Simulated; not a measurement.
Pa2+, configuration [Rn] 5f2 7s1 (not the ground configuration). All-electron calculation, scalar-relativistic Kohn-Sham, PBE, spin-polarised, spherical densities, finite nucleus; open shells are filled with parallel spins first (spin-orbit coupling, left out, can overturn this in heavy ions); Fermi nuclear charge, rms radius 5.6995 fm. Program: a radial shooting solver on a logarithmic mesh with Libxc functionals.

Local quantities along the radius. ELF = 1/(1 + alpha^2) is the electron localisation function; alpha = (tau - tau_W)/tau_unif compares the Pauli kinetic energy density with that of the uniform gas (summed over spins); r v_xc is r times the local exchange-correlation potential of spin up (hartree bohr); 4 pi r^2 rho is in e/bohr; -r V(r) is the screened charge that the Kohn-Sham potential of spin up presents (atomic units). tau is taken from the large components.

| r (bohr) | ELF | alpha | r v_xc | 4 pi r^2 rho | -r V(r) |
|---|---|---|---|---|---|
| 0.0008851 | 1.000 | 0.02020 | -0.1575 | 17.70 | 90.49 |
| 0.001209 | 0.999 | 0.02312 | -0.1803 | 26.64 | 90.28 |
| 0.001652 | 0.999 | 0.02759 | -0.2111 | 39.18 | 89.98 |
| 0.002275 | 0.999 | 0.03501 | -0.2514 | 56.36 | 89.58 |
| 0.003108 | 0.998 | 0.04745 | -0.2987 | 77.02 | 89.04 |
| 0.004246 | 0.995 | 0.07045 | -0.3520 | 99.51 | 88.33 |
| 0.005847 | 0.986 | 0.1191 | -0.4086 | 119.8 | 87.36 |
| 0.007988 | 0.951 | 0.2282 | -0.4588 | 130.4 | 86.11 |
| 0.01091 | 0.804 | 0.4937 | -0.4969 | 127.9 | 84.49 |
| 0.01491 | 0.481 | 1.038 | -0.5218 | 117.7 | 82.42 |
| 0.02053 | 0.337 | 1.402 | -0.5581 | 118.2 | 79.71 |
| 0.02805 | 0.528 | 0.9456 | -0.6854 | 144.0 | 76.45 |
| 0.03832 | 0.734 | 0.6021 | -0.8340 | 175.0 | 72.44 |
| 0.05235 | 0.651 | 0.7329 | -0.8998 | 168.8 | 67.58 |
| 0.07209 | 0.360 | 1.332 | -0.8987 | 141.6 | 61.68 |
| 0.09849 | 0.530 | 0.9423 | -1.079 | 158.2 | 55.19 |
| 0.1346 | 0.702 | 0.6519 | -1.242 | 165.1 | 48.01 |
| 0.1838 | 0.364 | 1.322 | -1.150 | 113.4 | 40.33 |
| 0.2531 | 0.507 | 0.9867 | -1.334 | 113.5 | 32.42 |
| 0.3458 | 0.710 | 0.6387 | -1.510 | 111.8 | 25.10 |
| 0.4725 | 0.379 | 1.280 | -1.279 | 57.25 | 18.79 |
| 0.6507 | 0.508 | 0.9836 | -1.301 | 38.28 | 13.63 |
| 0.8889 | 0.598 | 0.8199 | -1.326 | 27.08 | 9.616 |
| 1.214 | 0.373 | 1.297 | -1.180 | 13.85 | 6.641 |
| 1.659 | 0.583 | 0.8461 | -1.165 | 8.334 | 4.755 |
| 2.285 | 0.475 | 1.051 | -0.9887 | 3.506 | 3.559 |
| 3.121 | 0.239 | 1.783 | -0.7813 | 1.028 | 2.954 |
| 4.264 | 0.529 | 0.9441 | -0.5829 | 0.2971 | 2.618 |
| 5.825 | 0.725 | 0.6165 | -0.4703 | 0.04714 | 2.473 |
| 8.022 | 0.303 | 1.518 | -0.2296 | 0.001800 | 2.230 |

On this mesh the ELF has minima near r = 0.021, 0.072, 0.22, 0.55, 1.2, 3.1 bohr, which separate the shells, and maxima near 0.045 (0.73), 0.13 (0.70), 0.35 (0.71), 0.76 (0.65), 1.9 (0.60), 5.8 (0.72).

Self-consistent cycle (total energy in hartree, residual of the potential): 1: -27176.14790, 2e+01; 2: -27188.30053, 9e+00; 3: -27190.26858, 1e+00; 4: -27189.92940, 3e-01; 5: -27189.94709, 1e-01; 6: -27189.96087, 4e-02; 7: -27189.96144, 2e-03; 8: -27189.96146, 1e-03; 9: -27189.96146, 6e-05; 10: -27189.96146, 3e-05; 11: -27189.96146, 6e-06; 12: -27189.96146, 2e-06; 13: -27189.96146, 5e-08; 14: -27189.96146, 1e-08.

Run time: the calculation behind this took 0.44 s on one thread (processor not recorded).
